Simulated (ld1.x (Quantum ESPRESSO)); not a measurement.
## Pseudopotential generation for Co (Z = 27): ultrasoft, PBE, scalar-relativistic.

The input file (ld1.x (Quantum ESPRESSO) 7.5):

```
&input
   title='Co', zed=27., rel=1, dft='PBE', iswitch=3,
   config='[Ar] 3d7 4s2 4p0',
   nld=3, rlderiv=1.50, eminld=-10.0, emaxld=5.0, deld=0.04
 /
 &inputp
   pseudotype=3, tm=.true., lloc=-1, rcloc=0.80,
   nlcc=.true., rcore=0.50,
   which_augfun='PSQ', rmatch_augfun_nc=.true.,
   file_pseudopw='Co.UPF', file_wfcaegen='ae.wfc', file_wfcncgen='nc.wfc', file_beta='beta', file_chi='chi', file_wfcusgen='us.wfc'
 /
6
3S  1  0   2.00   0.00  1.05  1.35  0.0
4S  2  0   2.00   0.00  1.05  1.35  0.0
3P  2  1   6.00   0.00  1.15  1.20  0.0
4P  3  1   0.00   0.00  1.15  1.20  0.0
3D  3  2   7.00   0.00  0.75  0.95  0.0
3D  3  2   0.00   0.90  0.75  0.95  0.0
 &test
   configts(1)='3s2 3p6 3d7 4s2 4p0'
 /
```

Command:

```bash
ld1.x < Co.in > Co.out
```

Output (shortened: banner, matrices, multipoles, cross overlaps and the repeated all-electron block are left out):

```
Program LD1 v.7.5
     --------------------------- All-electron run ----------------------------

     Co
     scalar relativistic calculation

     atomic number is 27.00
     dft =PBE   lsd =0 sic =0 latt =0  beta=0.20 tr2=1.0E-14
     Exchange-correlation= PBE
                           (   1   4   3   4   0   0   0)
     mesh =1193 r(mesh) =  99.89935 a.u. xmin = -7.00 dx = 0.01250
     1 Ry =  13.60569312 eV, c = 137.03599908

     n l     nl                  e(Ry)          e(Ha)          e(eV)
     1 0     1S 1( 2.00)      -558.0826      -279.0413     -7593.1006
     2 0     2S 1( 2.00)       -66.0755       -33.0378      -899.0036
     2 1     2P 1( 6.00)       -56.5897       -28.2948      -769.9416
     3 0     3S 1( 2.00)        -7.5266        -3.7633      -102.4044
     3 1     3P 1( 6.00)        -4.8242        -2.4121       -65.6364
     3 2     3D 1( 7.00)        -0.6030        -0.3015        -8.2040
     4 0     4S 1( 2.00)        -0.4020        -0.2010        -5.4697
     4 1     4P 1( 0.00)        -0.0938        -0.0469        -1.2766

     final scf error:  9.0E-15 reached in  32 iterations

     Etot =   -2786.294851 Ry,   -1393.147426 Ha,  -37909.472697 eV

     Ekin =    2822.267919 Ry,    1411.133959 Ha,   38398.911213 eV
     Encl =   -6674.713191 Ry,   -3337.356595 Ha,  -90814.099355 eV
     Eh   =    1184.776043 Ry,     592.388022 Ha,   16119.699265 eV
     Exc  =    -118.625623 Ry,     -59.312811 Ha,   -1613.983821 eV

     normalization and overlap integrals

     s(1S/1S) =  1.000000  <r> =   0.0562  <r2> =    0.0042  r(max) =   0.0366
     s(2S/2S) =  1.000000  <r> =   0.2555  <r2> =    0.0770  r(max) =   0.2131
     s(2P/2P) =  1.000000  <r> =   0.2250  <r2> =    0.0622  r(max) =   0.1723
     s(3S/3S) =  1.000000  <r> =   0.7736  <r2> =    0.6913  r(max) =   0.6648
     s(3P/3P) =  1.000000  <r> =   0.8160  <r2> =    0.7864  r(max) =   0.6816
     s(3D/3D) =  1.000000  <r> =   1.0711  <r2> =    1.5569  r(max) =   0.6648
     s(4S/4S) =  1.000000  <r> =   2.8937  <r2> =    9.7888  r(max) =   2.3202
     s(4P/4P) =  1.000000  <r> =   4.4224  <r2> =   23.7598  r(max) =   3.2517

     ------------------------ End of All-electron run ------------------------

     --------------------- Generating US pseudopotential ---------------------

      Generating local potential from pseudized AE potential:
      Matching radius rcloc =   0.8000

      Local pseudo, rcloc= 0.802 Estimated cut-off energy=    38.36 Ry

      Computing core charge for nlcc:

       r > 0.50 : true rho core
       r < 0.50 : rho core = a sin(br)/r    a=  11.28  b=   5.47

      Integrated core pseudo-charge :   1.27
      Wfc-us  3S rcutus= 1.355  Estimated cut-off energy=    29.85 Ry
      Wfc-us  4S rcutus= 1.355  Estimated cut-off energy=    61.36 Ry
      Wfc-us  3P rcutus= 1.196  Estimated cut-off energy=    57.80 Ry
      Wfc-us  4P rcutus= 1.196  Estimated cut-off energy=   102.20 Ry
      Wfc-us  3D rcutus= 0.955  Estimated cut-off energy=   124.26 Ry
      Wfc-us  3D rcutus= 0.955  Estimated cut-off energy=   130.35 Ry

     Q pseudized with Bessel functions
     Expected ecutrho=     749.1440 due to l1=  2   l2=  2

     ------------------- End of pseudopotential generation -------------------

     Computing logarithmic derivative in   1.50747
     Computing logarithmic derivative in   1.50747
     Computing the partial wave expansion
     R is outside the sphere for l=    0 j= 0.00
     R is outside the sphere for l=    0 j= 0.00
     R is outside the sphere for l=    1 j= 0.00
     R is outside the sphere for l=    1 j= 0.00
     R is outside the sphere for l=    2 j= 0.00
     R is outside the sphere for l=    2 j= 0.00

     ---------------------- Testing the pseudopotential ----------------------

     Co
     scalar relativistic calculation

     atomic number is 27.00   valence charge is 17.00
     dft =PBE   lsd =0 sic =0 latt =0  beta=0.20 tr2=1.0E-14
     mesh =1193 r(mesh) =  99.89935 xmin = -7.00 dx = 0.01250

     n l     nl             e AE (Ry)        e PS (Ry)    De AE-PS (Ry)
     1 0     3S   1( 2.00)       -7.52658       -7.52653       -0.00005
     2 1     3P   1( 6.00)       -4.82419       -4.82415       -0.00004
     3 2     3D   1( 7.00)       -0.60298       -0.60295       -0.00003
     2 0     4S   1( 2.00)       -0.40202       -0.40201       -0.00001
     3 1     4P   1( 0.00)       -0.09383       -0.09382       -0.00001

     eps = 1.3E-15  iter =  6

     Etot =   -2786.294851 Ry,   -1393.147426 Ha,  -37909.472697 eV
     Etotps =  -295.435026 Ry,    -147.717513 Ha,   -4019.598303 eV

     Ekin =     123.915784 Ry,      61.957892 Ha,    1685.960132 eV
     Encl =    -696.028690 Ry,    -348.014345 Ha,   -9469.952762 eV
     Ehrt =     251.830822 Ry,     125.915411 Ha,    3426.332885 eV
     Ecxc =     -33.857868 Ry,     -16.928934 Ha,    -460.659760 eV
     (Ecc =      -2.738458 Ry,      -1.369229 Ha,     -37.258617 eV)
     Epseu=      58.704926 Ry,      29.352463 Ha,     798.721203 eV

     ---------------------- End of pseudopotential test ----------------------
```

The ghost test of this file was not conclusive. Its overlap operator is not positive definite in a basis up to 400 Ry (lowest eigenvalue s -0.01, p -0.09), so the file is unfit for use: the generalised eigenproblem breaks down once the basis is large enough, and its test numbers describe a broken file.

Generation and configuration tests took about 2.3 s on one core of a shared server CPU.
